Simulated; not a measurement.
`C=[CH][Ga]([F])[F]` + H₂O → `[OH][Ga]([F])[F]` + `C=C` at 700 K and 1 bar (formal hydrolysis of a Ga–C bond).

Gas-phase electronic energies from the program, PBE0-D4/def2-TZVP geometries. CCSD(T)/CBS adds triple-zeta CCSD(T) − MP2 to the extrapolated MP2 energy (def2 sets, frozen cores). This one scheme is used for every species. For Ga outer-core shells are correlated without core-valence functions, which leaves a few kJ/mol of doubt a bond. Scalar relativity is left out up to krypton. Each species was taken in one conformer, which may not be the lowest.

```csv
species,CCSD(T)/CBS energy (Eh),H − E (kJ/mol),S (J/(mol·K))
`C=[CH][Ga]([F])[F]`,-2201.50275,188.8,444.7
H₂O,-76.37941,80.5,218.4
`[OH][Ga]([F])[F]`,-2199.41346,98.2,386.2
`C=C`,-78.48111,168.9,268.4
```

H − E and S are ideal-gas, rigid-rotor, harmonic terms from PBE0-D4/def2-TZVP, for one conformer and one mirror image of each species. 1 Eh = 2625.50 kJ/mol, R = 8.31446 J/(mol·K).

Task: By hand: ΔE, ΔH, ΔS and ΔG.

Result: ΔE = (-2199.41346) + (-78.48111) − (-2201.50275) − (-76.37941) = -0.01241 Eh = -32.6 kJ/mol. Δ(H − E) = 98.2 + 168.9 − 188.8 − 80.5 = -2.2, so ΔH = -34.8 kJ/mol. ΔS = 386.2 + 268.4 − 444.7 − 218.4 = -8.5 J/(mol·K). ΔG = -34.8 − 700 × (-8.5)/1000 = -28.8 kJ/mol.

Task: By hand: the equilibrium constant, and the temperature at which ΔG would vanish if ΔH and ΔS stayed fixed.

Result: log₁₀ K = −ΔG/(RT ln 10) = 2.1. ΔG = 0 at ΔH/ΔS = 4094 K, far beyond where these terms or the molecules hold.

The number of gas molecules stays the same, so ΔS is small and ΔH decides. A doubt of 5 kJ/mol in ΔE shifts log₁₀ K by 0.4 here. Other conformers and mirror images would add mixing entropy, several J/(mol·K) or more a flexible species. These are equilibria of isolated gas molecules and say nothing of rates. Largest T1 diagnostic: 0.015 (customary marks: 0.02 for closed shells, 0.045 for open ones).

Wall times of runs on species here (3 to 8 atoms): PBE0-D4/def2-TZVP relaxation (4 runs), 0.8 to 14 s each; PBE0-D4/def2-TZVP vibrational analysis (4 runs), 0.8 to 58 s each. They ran on 2 to 4 threads of various AMD EPYC, Arm Neoverse and Intel Xeon processors (where recorded). Some hosts were shared, and the program was a development build.
